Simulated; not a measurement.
The numbers below are computed, except where a source is named.
Q: Ionisation ladder of plutonium, from Pu66+ to Pu87+. Each ion is in the ground configuration listed by NIST, and IE = E(next ion) - E(this ion). Code: a radial shooting solver on a logarithmic mesh with Libxc functionals. Model: Dirac Kohn-Sham, exchange-only PBE, spin-unpolarised, spherical densities, finite nucleus; open shells fill j = l - 1/2 first; Fermi nuclear charge, rms radius 5.8948 fm.

species  configuration  IE, Delta-SCF (eV)  <r> HOMO (bohr)
Pu66+        [Ar] 3d10              7826.4            0.132
Pu67+         [Ar] 3d9                   ?            0.131
Pu68+         [Ar] 3d8              8179.4            0.130
Pu69+         [Ar] 3d7              8358.0            0.130
Pu70+         [Ar] 3d6              8538.0            0.129
Pu71+         [Ar] 3d5                   ?            0.128
Pu72+         [Ar] 3d4              9138.1            0.123
Pu73+         [Ar] 3d3              9329.0            0.122
Pu74+         [Ar] 3d2                   ?            0.121
Pu75+         [Ar] 3d1              9714.6            0.121
Pu76+             [Ar]             10245.5            0.141
Pu77+     [Ne] 3s2 3p5                   ?            0.141
Pu78+     [Ne] 3s2 3p4             10576.5            0.140
Pu79+     [Ne] 3s2 3p3             10742.2            0.139
Pu80+     [Ne] 3s2 3p2             12109.8            0.124
Pu81+     [Ne] 3s2 3p1             12297.1            0.123
Pu82+         [Ne] 3s2             12706.8            0.132
Pu83+         [Ne] 3s1             12878.0            0.132
Pu84+             [Ne]               26546           0.0535
Pu85+     [He] 2s2 2p5               26987           0.0533
Pu86+     [He] 2s2 2p4               27429           0.0530
Pu87+     [He] 2s2 2p3               27872           0.0528

Estimate the withheld Delta-SCF values.

A: Pu67+: 8002.1 eV (NIST 7990); Pu71+: 8719.3 eV (NIST 8710); Pu74+: 9521.1 eV (NIST 9520); Pu77+: 10410.9 eV (NIST 10390).

Beside tabulated values, note that spin-unpolarised runs miss the spin-polarisation part of the exchange energy of open shells.

Time and hardware: 23 timed runs behind this needed 0.04 to 0.1 s of wall time each (median 0.08 s), on one thread (processor not recorded).
